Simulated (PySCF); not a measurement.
Inner-shell spinors of the heavy atoms in [Pd(CN)(CO)3]-, [C4NO3Pd]-

Geometry:
```tsv
atom	x (Å)	y (Å)	z (Å)
Pd1	0.022	-0.007	-0.246
C2	0.065	0.017	1.868
N3	0.082	0.031	3.036
C4	1.917	-0.037	-0.731
O5	3.048	-0.061	-0.926
C6	-0.942	1.635	-0.685
O7	-1.533	2.604	-0.859
C8	-0.965	-1.641	-0.659
O9	-1.560	-2.609	-0.823
```

Total charge -1.

Method: core levels at PBE0/pcSseg-1 (x2c-TZVPall-2c with s functions decontracted on Pd), no solvent, finite nuclei, structure from PBE0-D3(BJ)/def2-SVP; PySCF 2.14.0.

Spinor energies are not binding energies: they lack relaxation and carry the functional's self-interaction error, while the splittings of deep shells compare well with spectra.

List the spinor energies −ε of Pd1 between 25 eV and 9 keV with their spin–orbit splittings (two-component X2C with spin–orbit coupling (screened-nuclear two-electron part)).

## Answers


| shell | −ε (eV) | splitting (eV) |
| --- | --- | --- |
| 2s | 3557.0 |  |
| 2p1/2 | 3296.5 | 159.10 |
| 2p3/2 | 3137.4 |  |
| 3s | 650.9 |  |
| 3p1/2 | 547.9 | 28.08 |
| 3p3/2 | 519.9 |  |
| 3d3/2 | 337.9 | 5.49 |
| 3d5/2 | 332.4 |  |
| 4s | 90.71 |  |
| 4p1/2 | 58.29 | 4.58 |
| 4p3/2 | 53.71 |  |

Time and hardware: the PySCF run behind this (9 atoms in its input) took 4.2 min of wall time on one thread of Intel Xeon Platinum 8488C, with a peak memory of 1.6 GiB. The host was shared with other jobs.
